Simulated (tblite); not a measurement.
Parent: `[CH3:1][c:2]1[cH:3][p:4][cH:5][p:6][cH:7]1`, C5H6P2.

The geometries are computed with GFN2-xTB (gas phase). One conformer each, not checked by frequencies here.

```tsv
coordinate of the parent	value
C1–C2	1.504 Å
C2–C3	1.388 Å
C3–P4	1.730 Å
P4–C5	1.728 Å
C5–P6	1.726 Å
P6–C7	1.733 Å
C2–C7	1.384 Å
C1–C2–C3	116.9°
C1–C2–C7	118.6°
C3–C2–C7	124.5°
C2–C3–P4	129.3°
C3–P4–C5	103.0°
P4–C5–P6	130.9°
C5–P6–C7	103.1°
C2–C7–P6	129.2°
```

**Question.** How does the shared frame change in `[CH3:1][c:2]1[cH:3][p:4][c:5]([CH:6]=[O:7])[p:8][cH:9]1` with P4–C5–C6–O7 1°, C6H6OP2? Atoms pair as C1 = C1, C2 = C2, C3 = C3, P4 = P4, C5 = C5, P6 = P8, C7 = C9 (parent first).

**Answer.** 
```
  parent  relative  value in the relative  change
   C1–C2     C1–C2                1.503 Å  -0.001
   C2–C3     C2–C3                1.388 Å   0.000
   C3–P4     C3–P4                1.732 Å  +0.002
   P4–C5     P4–C5                1.755 Å  +0.027
   C5–P6     C5–P8                1.745 Å  +0.019
   P6–C7     P8–C9                1.729 Å  -0.004
   C2–C7     C2–C9                1.388 Å  +0.004
C1–C2–C3  C1–C2–C3                 117.7°    +0.8
C1–C2–C7  C1–C2–C9                 117.7°    -0.9
C3–C2–C7  C3–C2–C9                 124.6°    +0.1
C2–C3–P4  C2–C3–P4                 130.2°    +0.9
C3–P4–C5  C3–P4–C5                 102.0°    -1.0
P4–C5–P6  P4–C5–P8                 130.9°     0.0
C5–P6–C7  C5–P8–C9                 102.9°    -0.2
C2–C7–P6  C2–C9–P8                 129.5°    +0.3
```

Of the parent's bonds, P4–C5 changes most (+0.027 Å). Bonds of the relative outside the shared frame: C5–C6 1.453, C6=O7 1.209 Å.

**Question.** How does the shared frame change in `[CH3:1][c:2]1[cH:3][p:4][cH:5][p:6][c:7]1[C:8]#[N:9]`, C6H5NP2? Atoms pair as C1 = C1, C2 = C2, C3 = C3, P4 = P4, C5 = C5, P6 = P6, C7 = C7 (parent first).

**Answer.** 
```csv
parent,relative,value in the relative,change
C1–C2,C1–C2,1.502 Å,-0.002
C2–C3,C2–C3,1.380 Å,-0.008
C3–P4,C3–P4,1.737 Å,+0.007
P4–C5,P4–C5,1.728 Å,0.000
C5–P6,C5–P6,1.725 Å,-0.001
P6–C7,P6–C7,1.753 Å,+0.020
C2–C7,C2–C7,1.403 Å,+0.019
C1–C2–C3,C1–C2–C3,118.8°,+1.9
C1–C2–C7,C1–C2–C7,117.1°,-1.5
C3–C2–C7,C3–C2–C7,124.1°,-0.4
C2–C3–P4,C2–C3–P4,129.7°,+0.4
C3–P4–C5,C3–P4–C5,102.9°,-0.1
P4–C5–P6,P4–C5–P6,131.7°,+0.8
C5–P6–C7,C5–P6–C7,102.5°,-0.6
C2–C7–P6,C2–C7–P6,129.0°,-0.2
```

Of the parent's bonds, P6–C7 and C2–C7 change most and about equally (+0.019 to +0.020 Å). Bonds of the relative outside the shared frame: C7–C8 1.411, C8≡N9 1.148 Å.

**Question.** How does the shared frame change in `[CH3:1][O:2][c:3]1[p:4][cH:5][p:6][cH:7][c:8]1[CH3:9]` with C1–O2–C3–P4 0°, C6H8OP2? Atoms pair as C1 = C9, C2 = C8, C3 = C3, P4 = P4, C5 = C5, P6 = P6, C7 = C7 (parent first).

**Answer.** 
```
  parent  relative  value in the relative  change
   C1–C2     C9–C8                1.502 Å  -0.002
   C2–C3     C8–C3                1.405 Å  +0.017
   C3–P4     C3–P4                1.754 Å  +0.024
   P4–C5     P4–C5                1.724 Å  -0.004
   C5–P6     C5–P6                1.722 Å  -0.004
   P6–C7     P6–C7                1.736 Å  +0.003
   C2–C7     C8–C7                1.378 Å  -0.006
C1–C2–C3  C9–C8–C3                 116.2°    -0.7
C1–C2–C7  C9–C8–C7                 118.8°    +0.2
C3–C2–C7  C3–C8–C7                 125.1°    +0.6
C2–C3–P4  C8–C3–P4                 127.4°    -1.9
C3–P4–C5  C3–P4–C5                 103.1°    +0.1
P4–C5–P6  P4–C5–P6                 132.2°    +1.3
C5–P6–C7  C5–P6–C7                 102.2°    -0.9
C2–C7–P6  C8–C7–P6                 130.1°    +0.9
```

Of the parent's bonds, C3–P4 changes most (+0.024 Å). Bonds of the relative outside the shared frame: C1–O2 1.401, O2–C3 1.363 Å.

**Question.** How does the shared frame change in `[CH3:1][c:2]1[cH:3][p:4][cH:5][p:6][c:7]1[CH:8]1[CH2:9][CH2:10]1` with P6–C7–C8–C9 -89°, C8H10P2? Atoms pair as C1 = C1, C2 = C2, C3 = C3, P4 = P4, C5 = C5, P6 = P6, C7 = C7 (parent first).

**Answer.** 
```json
{"parent": "C1–C2", "relative": "C1–C2", "value in the relative": "1.506 Å", "change": "+0.002"}
{"parent": "C2–C3", "relative": "C2–C3", "value in the relative": "1.386 Å", "change": "-0.002"}
{"parent": "C3–P4", "relative": "C3–P4", "value in the relative": "1.731 Å", "change": "+0.001"}
{"parent": "P4–C5", "relative": "P4–C5", "value in the relative": "1.725 Å", "change": "-0.003"}
{"parent": "C5–P6", "relative": "C5–P6", "value in the relative": "1.724 Å", "change": "-0.002"}
{"parent": "P6–C7", "relative": "P6–C7", "value in the relative": "1.749 Å", "change": "+0.016"}
{"parent": "C2–C7", "relative": "C2–C7", "value in the relative": "1.398 Å", "change": "+0.014"}
{"parent": "C1–C2–C3", "relative": "C1–C2–C3", "value in the relative": "116.8°", "change": "-0.1"}
{"parent": "C1–C2–C7", "relative": "C1–C2–C7", "value in the relative": "118.0°", "change": "-0.6"}
{"parent": "C3–C2–C7", "relative": "C3–C2–C7", "value in the relative": "125.3°", "change": "+0.8"}
{"parent": "C2–C3–P4", "relative": "C2–C3–P4", "value in the relative": "130.3°", "change": "+1.0"}
{"parent": "C3–P4–C5", "relative": "C3–P4–C5", "value in the relative": "102.3°", "change": "-0.7"}
{"parent": "P4–C5–P6", "relative": "P4–C5–P6", "value in the relative": "131.2°", "change": "+0.3"}
{"parent": "C5–P6–C7", "relative": "C5–P6–C7", "value in the relative": "104.3°", "change": "+1.2"}
{"parent": "C2–C7–P6", "relative": "C2–C7–P6", "value in the relative": "126.6°", "change": "-2.6"}
```

Of the parent's bonds, P6–C7 changes most (+0.016 Å). Bonds of the relative outside the shared frame: C7–C8 1.490, C8–C9 1.508, C9–C10 1.496, C8–C10 1.498 Å.

Timing: 3 of the runs behind this (GFN2-xTB geometry optimisation; inputs of 13 to 20 atoms) took 0.17 to 0.77 s of wall time each, on one thread of various Arm Neoverse processors. The hosts were shared with other jobs, which can slow a run.
